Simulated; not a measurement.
Results of a calculation; reference values are marked as such.
Ionisation ladder of tantalum, from Ta44+ to Ta65+. Each ion is in the ground configuration listed by NIST, and IE = E(next ion) - E(this ion). Code: a radial shooting solver on a logarithmic mesh with Libxc functionals. Model: scalar-relativistic Kohn-Sham, BLYP, spin-polarised, spherical densities, finite nucleus; open shells are filled with parallel spins first (spin-orbit coupling, left out, can overturn this in heavy ions); Fermi nuclear charge, rms radius 5.3507 fm.

species,configuration,E (hartree),"IE, Delta-SCF (eV)",-e(HOMO) (eV),HOMO,<r> HOMO (bohr),"IE, NIST (eV)",kind,error (eV)
Ta44+,[Ar] 3d10 4s1,-14289.6169,2327.3,2301.5,4s up,0.398,2315,semi-emp.,+12.6
Ta45+,[Ar] 3d10,-14204.0887,3920.5,3860.7,3d,0.180,3899,exp.,+21.8
Ta46+,[Ar] 3d9,-14060.0132,4044.6,3984.3,3d down,0.178,4014,theory,+30.6
Ta47+,[Ar] 3d8,-13911.3761,4169.8,4109.0,3d down,0.177,4143,theory,+26.8
Ta48+,[Ar] 3d7,-13758.1395,4295.8,4234.7,3d down,0.176,4278,theory,+17.8
Ta49+,[Ar] 3d6,-13600.2704,4422.6,4361.2,3d down,0.174,4410,theory,+12.6
Ta50+,[Ar] 3d5,-13437.7427,4586.8,4523.0,3d up,0.172,4537,theory,+49.8
Ta51+,[Ar] 3d4,-13269.1816,4719.0,4654.7,3d up,0.171,4745,theory,-26.0
Ta52+,[Ar] 3d3,-13095.7616,4852.2,4787.5,3d up,0.170,4877,theory,-24.8
Ta53+,[Ar] 3d2,-12917.4469,4986.2,4921.1,3d up,0.169,5024,theory,-37.8
Ta54+,[Ar] 3d1,-12734.2076,5120.8,5055.5,3d up,0.168,5159,theory,-38.2
Ta55+,[Ar],-12546.0215,5639.1,5582.8,3p,0.188,5537,theory,+102.1
Ta56+,[Ne] 3s2 3p5,-12338.7887,5757.3,5701.3,3p down,0.187,5655,theory,+102.3
Ta57+,[Ne] 3s2 3p4,-12127.2130,5873.8,5818.8,3p down,0.186,5785,theory,+88.8
Ta58+,[Ne] 3s2 3p3,-11911.3531,6027.7,5969.5,3p up,0.185,5907,theory,+120.7
Ta59+,[Ne] 3s2 3p2,-11689.8381,6149.0,6091.1,3p up,0.184,6364,theory,-215.0
Ta60+,[Ne] 3s2 3p1,-11463.8654,6268.3,6211.6,3p up,0.184,6502,theory,-233.7
Ta61+,[Ne] 3s2,-11233.5080,6789.9,6738.7,3s,0.187,6769,theory,+20.9
Ta62+,[Ne] 3s1,-10983.9844,6921.5,6869.0,3s up,0.186,6900,theory,+21.5
Ta63+,[Ne],-10729.6228,15535.4,15379.5,2p,0.0692,15137,theory,+398.4
Ta64+,[He] 2s2 2p5,-10158.7085,15859.4,15704.6,2p down,0.0688,15461,theory,+398.4
Ta65+,[He] 2s2 2p4,-9575.8861,16177.8,16026.3,2p down,0.0684,15820,theory,+357.8

Reference values: NIST Atomic Spectra Database (exp. = measured, semi-emp. = semi-empirical, theory = theoretical value adopted there). Errors are taken from the NIST values before rounding. The ionisation energy per charge of the ion left behind rises most, in proportion, at Ta63+ ([Ne]), from 109.87 to 242.74 eV. Open shells are spherical and high-spin; term and fine-structure splittings are not resolved. Spin-orbit splitting is averaged out at the scalar-relativistic level.

Run times: 23 timed runs behind this took 0.07 to 0.16 s of wall time each (median 0.12 s), on one thread (processor not recorded).
